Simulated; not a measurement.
Reactions of CH8BNO2Si, SMILES `COB(N)O[SiH3]`.

Computed with an electronic-structure code on PBE0-D4/def2-TZVP structures; ΔE is electronic, products minus reactants. CBS: MP2 limit from def2 TZ/QZ plus the TZ coupled-cluster correction, frozen cores. This one scheme is used for every species. Functionals use def2-TZVPP. Triplets are unrestricted, without spin–orbit coupling. For Br, Ge outer-core shells are correlated without core-valence functions, which leaves a few kJ/mol of doubt a bond. Scalar relativity is left out up to krypton. One conformer a species, not always the lowest. Close contacts that the SMILES don't draw, and that count in the energies: Br···Al 2.72 Å in `[OH][AlH][CH2]Br`.

```csv
reaction,CCSD(T)/CBS(def2) (eV)
`COB(N)O[SiH3]` + `OB(O)[SiH3]` → `COB(N)[SiH3]` + `OB(O)O[SiH3]`,-0.27
`COB(N)O[SiH3]` → `[CH2]` (triplet) + `NB(O)O[SiH3]`,3.95
`COB(N)O[SiH3]` + `C[S][GeH2][Cl]` → `NBO[SiH3]` + `C[O][GeH]([Cl])[S]C`,0.72
`COB(N)O[SiH3]` + `[OH][AlH][CH2]Br` → `COB(N)Br` + `[OH][AlH][CH2]O[SiH3]`,1.02
`COB(N)O[SiH3]` + `NB(Br)Br` → `NB(N)O[SiH3]` + `COB(Br)Br`,?
`COB(N)O[SiH3]` + `N[SiH3]` → `COB(N)N` + `[SiH3]O[SiH3]`,-0.21
`COB(N)O[SiH3]` + `CCCCN` → `CCCCNC` + `NB(O)O[SiH3]`,-0.28
`COB(N)O[SiH3]` + `[NH2][AlH][Cl]` → `[SiH3][NH][AlH][Cl]` + `COB(N)O`,?
`COB(N)O[SiH3]` + `CCCS` → `COB(N)S` + `CCCO[SiH3]`,?
`COB(N)O[SiH3]` + `[AlH2][SH]` → `COB(S)O[SiH3]` + `[NH2][AlH2]`,0.56
```

Fill in the missing values. (An estimate is asked.)

Computed: `COB(N)O[SiH3]` + `NB(Br)Br` → `NB(N)O[SiH3]` + `COB(Br)Br`: +0.26 eV; `COB(N)O[SiH3]` + `[NH2][AlH][Cl]` → `[SiH3][NH][AlH][Cl]` + `COB(N)O`: +0.39 eV; `COB(N)O[SiH3]` + `CCCS` → `COB(N)S` + `CCCO[SiH3]`: +1.01 eV.

Largest T1 diagnostic: 0.014, for `OB(O)[SiH3]`.

Wall-clock times of runs on species here (3 to 19 atoms): PBE0-D4/def2-TZVPP single point (29 runs), 0.5 to 5.5 s each on 2 to 4 threads, plus one NVIDIA H100 GPU for 4 of the runs; PBE0-D4/def2-TZVP vibrational analysis (18 runs), 1.9 s to 3.2 min each on 2 to 4 threads. They ran on various AMD EPYC, Arm Neoverse and Intel Xeon processors (where recorded). Some hosts and some GPUs were shared with other jobs. The program was a development build.
